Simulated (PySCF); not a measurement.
A survey of $^{29}$Si NMR shifts

Fast rotation and ring inversion assumed for equivalent nuclei, isolated molecule, one computed conformer, non-relativistic Hamiltonian. PBE0/pcSseg-1 with gauge-including orbitals; coordinates at the PBE0-D3(BJ)/def2-SVP level; PySCF 2.14.

Shieldings were converted by a linear fit to measured shifts: $^{29}$Si: δ = 279.39 − 0.832σ (rms 9.7 ppm, 87 shifts, 23.4 ppm with the 5 outliers that the fit left out vs TMS, solution or neat liquid). Occasional misses reach two or three times the rms, and more in compound classes unlike the fitted ones.

Q: Give the $^{29}$Si shifts of `[SiH3][NH][GaH2-][O+]1CCCC1`, `[SiH3][Se][SiH2]c1ccco1`, `N#CC[SiH2][SiH3]`, `CC(C)(C)[SiH2][SiH2][SiH2][SiH3]`.

A: 
```
                                                      compound                        environment  δ (ppm)
                                   [SiH3][NH][GaH2-][O+]1CCCC1           silicon bonded to N, 3 H    -57.4
          [SiH3:1][Se:2][SiH2:3][c:4]1[cH:5][cH:6][cH:7][o:8]1  Si3: silicon bonded to C, Se, 2 H    -45.0
          [SiH3:1][Se:2][SiH2:3][c:4]1[cH:5][cH:6][cH:7][o:8]1     Si1: silicon bonded to Se, 3 H    -58.5
                            [N:1]#[C:2][CH2:3][SiH2:4][SiH3:5]  Si4: silicon bonded to C, Si, 2 H    -66.0
                            [N:1]#[C:2][CH2:3][SiH2:4][SiH3:5]     Si5: silicon bonded to Si, 3 H   -103.9
[CH3:1][C:2]([CH3:3])([CH3:4])[SiH2:5][SiH2:6][SiH2:7][SiH3:8]  Si5: silicon bonded to C, Si, 2 H    -48.5
[CH3:1][C:2]([CH3:3])([CH3:4])[SiH2:5][SiH2:6][SiH2:7][SiH3:8]     Si8: silicon bonded to Si, 3 H   -101.3
[CH3:1][C:2]([CH3:3])([CH3:4])[SiH2:5][SiH2:6][SiH2:7][SiH3:8]   Si7: silicon bonded to 2 Si, 2 H   -109.2
[CH3:1][C:2]([CH3:3])([CH3:4])[SiH2:5][SiH2:6][SiH2:7][SiH3:8]   Si6: silicon bonded to 2 Si, 2 H   -112.9
```

Q: Match the shifts 1.6, -26.1, -43.2, -54.5, -80.3 ppm to `C=CCn1ncc([SiH3])n1`, `[SiH3]n1nncc1C1CC1`, `CC(C)(C)CC(=O)O[SiH3]`, `CC(C)(C)[SiH]1OCCO1`, `CO[SiH](OC)C1CCC1`.

A: 1.6: CC(C)(C)[SiH]1OCCO1 (silicon bonded to C, 2 O, H, in a 5-membered ring); -26.1: CO[SiH](OC)C1CCC1 (silicon bonded to C, 2 O, H); -43.2: CC(C)(C)CC(=O)O[SiH3] (silicon bonded to O, 3 H); -54.5: [SiH3]n1nncc1C1CC1 (silicon bonded to N, 3 H); -80.3: C=CCn1ncc([SiH3])n1 (silicon bonded to C, 3 H).

Relativistic effects, spin–orbit coupling among them, are left out; they matter for the fourth-row atoms present and their neighbours.

Timing: 9 timed runs behind this (PBE0/pcSseg-1 NMR shielding; inputs of 12 to 26 atoms) took 10 s to 1.9 min of wall time each (median 57 s), on one thread of various Arm Neoverse processors (where recorded). Some hosts were shared with other jobs, which can slow a run.
